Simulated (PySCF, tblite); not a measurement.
Isomers of C3H14N2SSi2. Computed with GFN2-xTB (tblite): harmonic, unscaled wavenumbers at the GFN2-xTB geometry, gas phase. Against measured fundamentals such values can be off by several per cent, at times by over 20. Modes of hydrogen on silicon and sulfur can be 10 to 20 % off. One conformer each.

Electronic energies: PBE0/pcSseg-1 single points on the GFN2-xTB geometries (PySCF, gas phase).

| SMILES | electronic energy, lowest = 0 (kJ/mol) |
| --- | --- |
| CC(C)[Si@@H](S)N[SiH2]N | 59.7 |
| C[SiH2]S[Si@@H](N)N(C)C | 79.8 |
| CS[Si@H](CCN)[SiH2]N | 249.2 |
| CS[SiH2]N[SiH2]N(C)C | 169.2 |
| CC[Si@@](N)(S)N[SiH2]C | 0.0 |
| CCN[Si@@H](N[SiH3])SC | 143.0 |

**Question.** How do GFN2-xTB zero-point energies change the relative energies?

**Answer.** 
| SMILES | ZPE (kJ/mol) | of it from modes above 1550 cm⁻¹ | electronic (kJ/mol) | with ZPE, lowest = 0 (kJ/mol) | lowest mode (cm⁻¹) | rings |
| --- | --- | --- | --- | --- | --- | --- |
| CC[Si@@](N)(S)N[SiH2]C | 444.1 | 248.5 | 0.0 | 0.0 | 16i | 0 |
| CC(C)[Si@@H](S)N[SiH2]N | 442.9 | 243.2 | 59.7 | 58.5 | 34 | 0 |
| C[SiH2]S[Si@@H](N)N(C)C | 448.5 | 243.2 | 79.8 | 84.2 | 26 | 0 |
| CCN[Si@@H](N[SiH3])SC | 442.8 | 239.2 | 143.0 | 141.7 | 26 | 0 |
| CS[SiH2]N[SiH2]N(C)C | 442.6 | 235.1 | 169.2 | 167.7 | 29 | 0 |
| CS[Si@H](CCN)[SiH2]N | 447.7 | 255.0 | 249.2 | 252.8 | 30 | 0 |

The zero-point energies span 5.9 kJ/mol, from `CS[SiH2]N[SiH2]N(C)C` to `C[SiH2]S[Si@@H](N)N(C)C`. Slightly imaginary modes are left out of the zero-point energy: `CC[Si@@](N)(S)N[SiH2]C` 15.6i cm⁻¹. The order is unchanged.

**Question.** And how do the electronic energies of GFN2-xTB itself compare?

**Answer.** `CC[Si@@](N)(S)N[SiH2]C` 50.7; `CC(C)[Si@@H](S)N[SiH2]N` 9.9; `C[SiH2]S[Si@@H](N)N(C)C` 17.6; `CCN[Si@@H](N[SiH3])SC` 1.8; `CS[SiH2]N[SiH2]N(C)C` 0.0; `CS[Si@H](CCN)[SiH2]N` 234.1 kJ/mol, lowest = 0. Against the energies above, taken from the same isomer `CC[Si@@](N)(S)N[SiH2]C`, the largest difference is 219.9 kJ/mol.

**Question.** What do entropy and thermal enthalpy add at 298.15 K and 1 bar (rigid rotor, harmonic oscillator, one conformer each)?

**Answer.** 
| SMILES | point group | symmetry number | S (J/(mol K)) | H − H(0) (kJ/mol) | ZPE + H − H(0) − TS (kJ/mol) |
| --- | --- | --- | --- | --- | --- |
| CC(C)[Si@@H](S)N[SiH2]N | C1 | 1 | 498.4 | 39.86 | 334.2 |
| C[SiH2]S[Si@@H](N)N(C)C | C1 | 1 | 507.7 | 40.30 | 337.5 |
| CCN[Si@@H](N[SiH3])SC | C1 | 1 | 508.8 | 39.89 | 331.0 |
| CS[SiH2]N[SiH2]N(C)C | C1 | 1 | 506.2 | 39.43 | 331.1 |
| CS[Si@H](CCN)[SiH2]N | C1 | 1 | 515.6 | 40.42 | 334.4 |

Not tabulated: `CC[Si@@](N)(S)N[SiH2]C` (lowest mode only 16i cm⁻¹).

Wall-clock times with 22 atoms in the input: PBE0/pcSseg-1 NMR shielding in PySCF (6 runs), 58 s to 3.1 min each. They ran on one thread of Arm Neoverse V2 or Intel Xeon at 2.5 GHz. The hosts were shared with other jobs.
